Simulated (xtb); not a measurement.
Someone meant to run GFN2-xTB (xtb) on trifluoroacetic acid (C₂HF₃O₂), singlet, geometry from GFN2-xTB, atoms displaced at random by about 0.06 Å a coordinate.

Input for xtb:
```
$ xtb mol.xyz --gfn 2 --chrg 0 --uhf 0 --ohess --iterations 3 --json

# file mol.xyz
8

O      1.70264646    -0.92646294     0.33080134
C      1.00337548     0.21969160     0.02974446
O      1.56118000     1.38045172    -0.30245906
C     -0.52153023     0.01540845    -0.04891515
F     -1.12075805    -0.45062830     1.14748957
F     -1.23589196     1.08729452    -0.47219421
F     -0.91837504    -1.01198375    -0.97774105
H      2.57172537    -0.75443017     0.33059767
```

The log (banner, timings and long lists left out):

```
          :  Broyden damping             0.4000000          :
          :  net charge                          0          :
          :  unpaired electrons                  0          :
          ...................................................

 iter      E             dE          RMSdq      gap      omega  full diag
   1    -27.0750333 -0.270750E+02  0.600E+00    4.33       0.0  T
   2    -27.1343188 -0.592855E-01  0.314E+00    3.12       1.0  T
   3    -27.1469649 -0.126461E-01  0.222E+00    3.87       1.0  T

   *** convergence criteria cannot be satisfied within 3 iterations ***

         #    Occupation            Energy/Eh            Energy/eV
      -------------------------------------------------------------
         1        2.0000           -0.9023703             -24.5547
       ...           ...                  ...                  ...
        15        2.0000           -0.5643958             -15.3580
        16        2.0000           -0.5552826             -15.1100
        17        2.0000           -0.5500458             -14.9675
        18        2.0000           -0.5472532             -14.8915
        19        2.0000           -0.5457860             -14.8516
ERROR STOP

Error termination. Backtrace:
        20        2.0000           -0.5407611             -14.7149
        21        2.0000           -0.5039571             -13.7134 (HOMO)
        22                         -0.3617776              -9.8445 (LUMO)
        23                         -0.1152993              -3.1375
        24                         -0.0999517              -2.7198
        25                         -0.0601613              -1.6371
        26                          0.0341907               0.9304
       ...                                ...                  ...
        29                          0.3128298               8.5125
      -------------------------------------------------------------
                  HL-Gap            0.1421795 Eh            3.8689 eV
             Fermi-level           -0.4328674 Eh          -11.7789 eV

########################################################################
[ERROR] Program stopped due to fatal error
-3- Single point calculation terminated
-2- xtb_calculator_singlepoint: Electronic structure method terminated
-1- scf: Self consistent charge iterator did not converge
########################################################################

abnormal termination of xtb
```

**Question.** Why isn't this the intended calculation, and what should change?

**Answer.** --iterations 3 is too few SCF cycles. The run doesn't converge: `-1- scf: Self consistent charge iterator did not converge`. Mend: leave the default.
```diff
-$ xtb mol.xyz --gfn 2 --chrg 0 --uhf 0 --ohess --iterations 3 --json
+$ xtb mol.xyz --gfn 2 --chrg 0 --uhf 0 --ohess --json
```
The mended run converges to -27.11497 Eh.
